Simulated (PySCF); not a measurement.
**How the electrostatic solvation energy scales with the dielectric constant**

System: H3Cl3Si2 (SMILES [SiH3][Si](Cl)(Cl)Cl), singlet, at a GFN2-xTB geometry. Level: PySCF with M062X/6-31G. Sums are taken with unrounded values, so a last digit can differ.

IEF-PCM at a fixed geometry gives E(solvent) - E(gas) = -3.54 kcal/mol in water (ε = 78.3553). Other solvents: tetrahydrofuran (ε = 7.4257), toluene (ε = 2.3741).

Q: Estimate the other solvents by scaling with f(ε) = (ε - 1)/(2ε + 1) (Onsager, for a dipole).

A: f = 0.4905 for water; each estimate is -3.54 × f(ε)/0.4905.
| solvent | f(ε) | estimate (kcal/mol) | IEF-PCM run (kcal/mol) |
|---|---|---|---|
| tetrahydrofuran | 0.4054 | -2.93 | -2.87 |
| toluene | 0.2390 | -1.72 | -1.64 |
The scaling leaves out higher multipoles, the cavity's shape and the solute's polarisation. Cavity and dispersion terms are in neither column.
